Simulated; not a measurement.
`F[SiH]1CC[SiH2]1` and `C1C[SiH2][SiH2]1` differ in one atom or group.

PBE0-D4/def2-TZVP geometries, multiplicity 1.

```tsv
property	`F[SiH]1CC[SiH2]1`
size of the dipole moment (B3LYP/def2-TZVPP) / D	1.47
LUMO energy (PBE/def2-TZVPP) / eV	-1.25
HOMO–LUMO gap (B3LYP/def2-TZVPP) / eV	6.77
zero-point energy (PBE0-D4/def2-TZVP) / kJ/mol	218.6
size of the dipole moment (ωB97M-V/def2-TZVPP) / D	1.43
size of the dipole moment (PBE/def2-TZVPP) / D	1.47
```

**Question.** Give the same properties after the change, and the shifts. (Estimate.)

**Answer.** The calculation gave: 
```tsv
property	`C1C[SiH2][SiH2]1`	shift
size of the dipole moment (B3LYP/def2-TZVPP) / D	0.63	-0.84
LUMO energy (PBE/def2-TZVPP) / eV	-0.75	0.50
HOMO–LUMO gap (B3LYP/def2-TZVPP) / eV	7.12	0.35
zero-point energy (PBE0-D4/def2-TZVP) / kJ/mol	231.8	13.2
size of the dipole moment (ωB97M-V/def2-TZVPP) / D	0.61	-0.82
size of the dipole moment (PBE/def2-TZVPP) / D	0.78	-0.69
```

With PBE0 the HOMO rises by 0.05 eV and the LUMO rises by 0.45 eV, so the gap widens by about 0.40 eV. PBE moves the HOMO by -0.01 eV and ωB97M-V by 0.06 eV. Dipoles are sizes alone; their direction can turn.

Positive LUMOs are unbound, so they and the gaps depend on the basis.

B3LYP here is the variant with VWN-RPA as its local correlation; programs differ in this.

Wall times of runs on species here (12 atoms): PBE0-D4/def2-TZVPP single point (2 runs), 3 s each; B97M-V/def2-TZVPP single point (2 runs), 7 to 8 s each; wB97M-V/def2-TZVPP single point (2 runs), 9.5 to 11 s each; PBE0-D4/def2-TZVP relaxation (2 runs), 18 to 23 s each; PBE0-D4/def2-TZVP vibrational analysis (2 runs), 2.7 to 3.3 min each. They ran on 4 threads of AMD EPYC 7R13. The hosts were shared, and the program was a development build.
